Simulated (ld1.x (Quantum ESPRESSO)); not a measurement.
## Reading a pseudo-wave (Am)

Columns: radius, all-electron u(r) and pseudo u(r) of the 7p shell (level -0.94 eV) of americium in the configuration [Rn] 5f7 6d0 7s2 7p0; PBE, scalar-relativistic, TM scheme, ld1.x (Quantum ESPRESSO) 7.5.

```tsv
r (bohr)	all-electron	pseudo
0.210	0.0521	-0.0011
0.420	-0.0428	-0.0044
0.630	-0.0918	-0.0099
0.840	0.0118	-0.0176
1.050	0.1159	-0.0278
1.260	0.1660	-0.0405
1.470	0.1653	-0.0557
1.680	0.1304	-0.0737
1.890	0.0766	-0.0945
2.100	0.0147	-0.1183
2.310	-0.0485	-0.1448
2.520	-0.1092	-0.1740
2.730	-0.1652	-0.2053
2.940	-0.2157	-0.2381
3.150	-0.2604	-0.2713
3.360	-0.2992	-0.3036
3.570	-0.3324	-0.3338
3.780	-0.3602	-0.3605
3.990	-0.3830	-0.3830
4.200	-0.4009	-0.4009
4.410	-0.4144	-0.4144
4.620	-0.4239	-0.4239
4.830	-0.4298	-0.4298
5.040	-0.4326	-0.4326
5.250	-0.4327	-0.4327
5.460	-0.4305	-0.4305
```

(1) How many radial nodes do the two functions have?

(2) At about which radius was the pseudo-wave matched?

(3) Is the pseudo-wave norm-conserving?

Results:

(1) The all-electron 7p function has n − l − 1 = 5 (the table is too coarse to show those close to the nucleus); the pseudo-wave has 0, since the states of the same l below it are removed with the core.

(2) 4.20 bohr. The columns agree to 0.0005 from 3.78 bohr on; several derivatives are matched, so the curves merge somewhat inside the radius.

(3) Yes: the TM scheme keeps the norm inside the radius equal to the all-electron one, which fixes the energy derivative of the logarithmic derivative at the level.

Time and hardware: the calculation behind this took 3.1 s of wall time on one thread (processor not recorded).
